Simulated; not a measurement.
Problem. Coulomb parameter of the 4d shell of the cadmium ion Cd3+ in the model configuration [Kr] 4d8 5s1, as a second difference U = [E(n + 0.5) + E(n - 0.5) - 2 E(n)] / (0.5)^2 with all orbitals relaxed. "Bare": the charge of the atom changes with n. "Screened": the 5s shell takes up the change at fixed total charge, which measures U(4d,4d) + U(5s,5s) - 2 U(4d,5s). Method: Dirac Kohn-Sham, PBE, spin-unpolarised, spherical densities, finite nucleus; open shells are shared between the two j in proportion to 2j + 1; Fermi nuclear charge, rms radius 4.6087 fm; computed with a radial shooting solver on a logarithmic mesh with Libxc functionals. Estimate both.

Solution. U(bare) = 16.399 eV, U(screened by 5s) = 2.744 eV.

Cost: 5 timed runs behind this took 0.1 s of wall time each, on one thread (processor not recorded).
